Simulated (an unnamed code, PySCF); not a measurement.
Energy difference R1 + 2 R2 → P1 + P2, each structure at its B3LYP-D3(BJ)/def2-TZVP stationary point, reached from a drawn start (curvature not checked).
P1: H4O4Ti (SMILES [OH][Ti]([OH])([OH])[OH]), charge 0, multiplicity 1.
R1, H2O2Ti (SMILES [OH][Ti][OH]) (charge 0, multiplicity 3):
```xyz
5

Ti     0.0413    -0.0483    -0.3079
O      1.7421    -0.4364     0.2265
H      2.5690    -0.6024     0.6742
O     -1.7228     0.4137    -0.3706
H     -2.6295     0.6735    -0.2220
```
P2: H2 (SMILES [H][H]), charge 0, multiplicity 1.
R2: H2O (SMILES O), charge 0, multiplicity 1.

P less R. No zero-point or thermal terms; singlets are restricted closed shells; open shells are unrestricted; no spin–orbit coupling. One arrangement of each flexible species, with no search for the lowest. The spin states of the d-block species are the ones drawn and need not be the lowest.

Correlated levels freeze the cores.

Codes used: unnamed code (Gaussian orbitals); PySCF for M06-2X and the D3/D4 terms. No computed number here is a measurement.

```csv
level,reaction energy (eV)
HF/def2-SVP,-1.295
PBE/def2-TZVPP,-4.170
BLYP-D3(BJ)/def2-TZVPP,-4.297
r2SCAN/def2-TZVPP,-4.128
PBE0/def2-TZVPP,-3.492
M06-2X/def2-TZVPP,-3.261
wB97X-V/def2-TZVPP,-3.650
MP2/def2-QZVPP,-3.590
SCS-MP2/def2-SVP,(withheld)
```

Task: What belongs in the gaps?

Result: 
- SCS-MP2/def2-SVP, reaction energy (eV): -3.630

The unnamed code is a program for electronic structure.
